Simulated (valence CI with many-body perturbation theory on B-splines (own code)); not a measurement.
## Bh XXVI: input, log and results

Calculated by configuration interaction combined with many-body perturbation theory (CI+MBPT): four valence electrons over a frozen Dirac-Fock core [Xe] 4f14 5d10, radial functions for each j: 8 s, 8 p, 9 d, 9 f, 6 g, 3 h, 2 i, with the one-electron correlation potential Σ1 (screened to all orders), the two-electron term Σ2, the three-electron term Σ3, Breit, model QED; selected single and double excitations, second order for the rest (own B-spline code, finite nucleus).

Command, and the settings that its task file holds:

```sh
python run_cv.py task.json out
```

```
atom Bh  Z=107  mass_number=270  rms_radius_fm=5.9733
core [Xe] 4f14 5d10
valence 5f2 6s2
avg = 1
basis = L
breit = 1
cap = 40000
capref = 1200
cscale = 1
de = 0.0
dress = 0
eps = 2e-08
h = 0.27
hh = 1
l2 = 3
lcore = 6
maxit = 60
n2 = 5
natural = 1
nlev = 60
nno = [5, 5, 6, 7, 5, 3, 2]
nroot = 26
nsp = [3, 3, 3, 2, 1, 0, 0]
pt2 = 1
qed = 1
rpa = 1
s1 = 1
s2 = 1
s3 = 1
screen = 1
tol = 2e-05
```

It took 8 min on 1 thread of Arm Neoverse V1, on a shared host.

Log. The first blocks belong to the next ion, which gives the ionisation energy. Fields: 2J, parity (1 odd), roots, reference size, generating configurations, candidates as configurations/state functions, variational space P, stored matrix elements, Davidson steps; e2 is the range of second-order energies in hartree. The first line gives the box (bohr), its intervals, the orbitals and the steps of their self-consistent field. Window is the range of levels sought, series limit the energy at which the first omitted orbital would enter, core excitation an estimate of the first excitation out of the core, left out the lowest levels not solved, and shifts from estimates the range by which levels moved from their first estimate, all in cm⁻¹.

```
rmax 7.2 intervals 60 orbitals 82 references ['5f2 6s2', '5f3 6s', '5f4', '5f 6s2 6p', '5f2 6s 6p'] scf 4 t 1.6
2J=7 par=0 roots 2 ref 54 generators 3 cand 4629/14834 P 1391/4000 nnz 3.6e+06 it 4
2J=7 par=0 roots 2 ref 54 generators 12 cand 12870/41697 P 2473/7767 nnz 1.2e+07 it 5
   second order: generators 21 cand 16773/56143 e2 -0.00004 -0.00002
2J=9 par=1 roots 2 ref 30 generators 4 cand 3300/12197 P 1037/3802 nnz 4.8e+06 it 5
2J=9 par=1 roots 2 ref 30 generators 10 cand 9474/33764 P 1721/6260 nnz 1.1e+07 it 5
   second order: generators 15 cand 10176/35943 e2 -0.00004 -0.00001
2J=9 par=0 roots 2 ref 49 generators 3 cand 4431/14197 P 1413/3999 nnz 3.9e+06 it 4
2J=9 par=0 roots 2 ref 49 generators 12 cand 10871/34456 P 2559/7816 nnz 1.3e+07 it 5
   second order: generators 21 cand 15966/53983 e2 -0.00004 -0.00002
reference levels 830, estimated 121, window 129397 1/cm; series limit 2656236, core excitation 1421566
2J=8 par=0 roots 6 ref 96 generators 12 cand 13328/113835 P 1304/7998 nnz 9.6e+06 it 7
2J=8 par=0 roots 6 ref 96 generators 30 cand 43295/541312 P 4215/32668 nnz 1.3e+08 it 9
   second order: generators 48 cand 64235/896124 e2 -0.00049 -0.00012
2J=8 par=1 roots 9 ref 50 generators 4 cand 7928/87660 P 846/7999 nnz 1.1e+07 it 8
2J=8 par=1 roots 9 ref 50 generators 19 cand 34178/446219 P 2936/30376 nnz 1.3e+08 it 9
   second order: generators 33 cand 47474/670114 e2 -0.00062 -0.00033
2J=4 par=0 roots 7 ref 91 generators 14 cand 16371/127680 P 1423/7991 nnz 9.6e+06 it 7
2J=4 par=0 roots 7 ref 91 generators 39 cand 52440/506335 P 4822/32654 nnz 1.3e+08 it 11
   second order: generators 55 cand 64900/678286 e2 -0.00030 -0.00011
2J=10 par=1 roots 8 ref 39 generators 5 cand 12075/109282 P 918/7999 nnz 1.1e+07 it 6
2J=10 par=1 roots 8 ref 39 generators 16 cand 32736/438153 P 3149/30812 nnz 1.3e+08 it 7
   second order: generators 31 cand 45804/654363 e2 -0.00062 -0.00028
2J=2 par=1 roots 5 ref 33 generators 6 cand 11619/59364 P 1535/7999 nnz 1e+07 it 5
2J=2 par=1 roots 5 ref 33 generators 18 cand 32666/222057 P 5014/28897 nnz 1.1e+08 it 8
   second order: generators 36 cand 49187/356708 e2 -0.00015 -0.00006
2J=4 par=1 roots 8 ref 49 generators 7 cand 12315/90793 P 1061/7997 nnz 1.1e+07 it 5
2J=4 par=1 roots 8 ref 49 generators 20 cand 33736/331933 P 3753/30794 nnz 1.3e+08 it 9
   second order: generators 36 cand 56669/619404 e2 -0.00050 -0.00014
2J=10 par=0 roots 3 ref 72 generators 6 cand 12798/107487 P 932/7986 nnz 1.2e+07 it 5
...
2J=0 par=1 roots 2 ref 11 generators 12 cand 26134/68450 P 4541/10447 nnz 1.4e+07 it 5
   second order: generators 25 cand 47892/130929 e2 -0.00006 -0.00005
2J=14 par=0 roots 2 ref 33 generators 3 cand 4583/44877 P 730/7988 nnz 1.6e+07 it 4
2J=14 par=0 roots 2 ref 33 generators 7 cand 16077/223367 P 2103/23792 nnz 1.3e+08 it 5
   second order: generators 12 cand 19336/289113 e2 -0.00013 -0.00009
2J=16 par=0 roots 2 ref 22 generators 4 cand 4190/34087 P 975/7993 nnz 1.5e+07 it 4
2J=16 par=0 roots 2 ref 22 generators 9 cand 14933/178828 P 2569/21743 nnz 1.1e+08 it 5
   second order: generators 13 cand 17972/234311 e2 -0.00009 -0.00006
left out: unestimated 181117, estimated 147505, shifts from estimates -118 to 56
operators 9.1
```

The Davidson iterations converged.

No measured spectrum was set against this ion. As an estimate, terms of the open shell hold to a few per cent of their energy, and close levels can change places; configurations with another count of f electrons can be misplaced by thousands of cm⁻¹. Core correlation moves these levels by up to 21000 cm⁻¹, and in measured spectra 5 to 20 % of such shifts remained as error; rates that hang on mixing are uncertain with them. The start configuration was taken from a lighter ion of the sequence.

```
Valence energy                            : -98.43591 hartree
Ionisation energy                         : 623.29 eV
Reference configurations for the orbitals : 5f2 6s2, 5f3 6s, 5f4, 5f 6s2 6p, 5f2 6s 6p
Radial orbitals                           : 82
Box radius                                : 7.248 bohr
Largest variational space                 : 32668
Lowest levels                             : (5f5/2^2 6s^2) J=4 0.0, (5f5/2^3 6s) J=4 12638, (5f5/2^2 6s^2) J=2 13457, (5f5/2^3 6s) J=5 23659, (5f5/2^3 6s) J=1 38577, (5f5/2^3 6s) J=2 [a] 43239, (5f5/2 5f7/2 6s^2) J=5 45936, (5f5/2^2 6s^2) J=0 50305, (5f5/2^3 6s) J=2 [b] 52472, (5f5/2 5f7/2 6s^2) J=4 53777, (5f5/2 5f7/2 6s^2) J=3 53869, (5f5/2^2 5f7/2 6s) J=6 [a] 58061, (5f5/2^3 6s) J=3 58919, (5f5/2^2 5f7/2 6s) J=5 [a] 61736 cm⁻¹
```

Levels are named by their leading jj configuration (3d3/2^4 stands for four electrons in 3d with j = 3/2), which in mixed levels can hold well under half, so a name can repeat and another be missing. Letters in brackets count levels of one name in rising energy.
